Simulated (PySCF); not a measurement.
Ground-state electric properties of a mixed set of molecules.

All values: CAM-B3LYP/def2-SVPD (PySCF) at GFN2-xTB geometries, gas phase, one conformer each. Core orbitals are frozen in the response; Δα² is half the sum of the squared differences of the principal polarisabilities.

Task: Rank by dipole moment, highest first.
A. `Cn1nncc1C#N`
B. `[PH2:1][CH:2]1[CH2:3][CH2:4][CH2:5][CH2:6][CH2:7]1` with H–P1–C2–C3 -166° and -73°, P1–C2–C3–C4 -178°, C2–C3–C4–C5 58°, C3–C4–C5–C6 -57°, C4–C5–C6–C7 57° (cyclohexylphosphine)
C. `[CH3:1][C:2](=[O:3])[O:4][c:5]1[cH:6][c:7](=[O:8])[c:9]1=[O:10]` with C1–C2–O4–C5 166°, C2–O4–C5–C6 156°
D. `[CH2:1]=[C:2]([CH3:3])[P:4](=[CH2:5])([CH3:6])[CH3:7]` with C1–C2–P4–C5 -97°

Result: C (6.82 D), D (3.45 D), A (1.90 D), B (1.36 D).

Task: Rank by HOMO–LUMO gap, highest first.
A. `N#CC[C@@H]1C=CC(=O)C1`
B. `CC(=O)Oc1cc(=O)c1=O`
C. `Cn1nncc1C#N`
D. `C=C(C)P(=C)(C)C`
E. `PC1CCCCC1`

Result: E (9.68 eV), C (8.88 eV), A (8.30 eV), B (7.55 eV), D (7.06 eV).

Task: Rank by mean static polarisability, highest first.
A. `N#CC[C@@H]1C=CC(=O)C1`
B. `PC1CCCCC1`
C. `CC(=O)Oc1cc(=O)c1=O`
D. `C=C(C)P(=C)(C)C`
E. `Cn1nncc1C#N`

Result: D (15.26 Å³), B (13.97 Å³), A (12.43 Å³), C (12.13 Å³), E (10.40 Å³).

All values together:

```
               SMILES  formula  μ (D)  HOMO (eV)  LUMO (eV)  α (Å³)  Δα (Å³)  electrons  α per electron (Å³)
N#CC[C@@H]1C=CC(=O)C1   C7H7NO   1.35      -9.05      -0.75   12.43     7.31         64                0.194
          Cn1nncc1C#N   C4H4N4   1.90      -9.55      -0.66   10.40     6.25         56                0.186
            PC1CCCCC1   C6H13P   1.36      -8.45       1.24   13.97     3.88         64                0.218
      C=C(C)P(=C)(C)C   C6H13P   3.45      -6.37       0.69   15.26     4.47         64                0.238
  CC(=O)Oc1cc(=O)c1=O   C6H4O4   6.82      -8.77      -1.22   12.13     7.47         72                0.168
```

Conformers: `[N:1]#[C:2][CH2:3][C@@H:4]1[CH:5]=[CH:6][C:7](=[O:8])[CH2:9]1` with C2–C3–C4–C5 -64°; `[PH2:1][CH:2]1[CH2:3][CH2:4][CH2:5][CH2:6][CH2:7]1` with H–P1–C2–C3 -166° and -73°, P1–C2–C3–C4 -178°, C2–C3–C4–C5 58°, C3–C4–C5–C6 -57°, C4–C5–C6–C7 57°; `[CH2:1]=[C:2]([CH3:3])[P:4](=[CH2:5])([CH3:6])[CH3:7]` with C1–C2–P4–C5 -97°; `[CH3:1][C:2](=[O:3])[O:4][c:5]1[cH:6][c:7](=[O:8])[c:9]1=[O:10]` with C1–C2–O4–C5 166°, C2–O4–C5–C6 156°.

Cost: 5 timed runs behind this (TDDFT CAM-B3LYP/def2-SVPD; inputs of 12 to 20 atoms) took 61 s to 4.6 min of wall time each (median 2.2 min), on one thread of Arm Neoverse V1 or Intel Xeon at 2.5 GHz (where recorded). Some hosts were shared with other jobs.
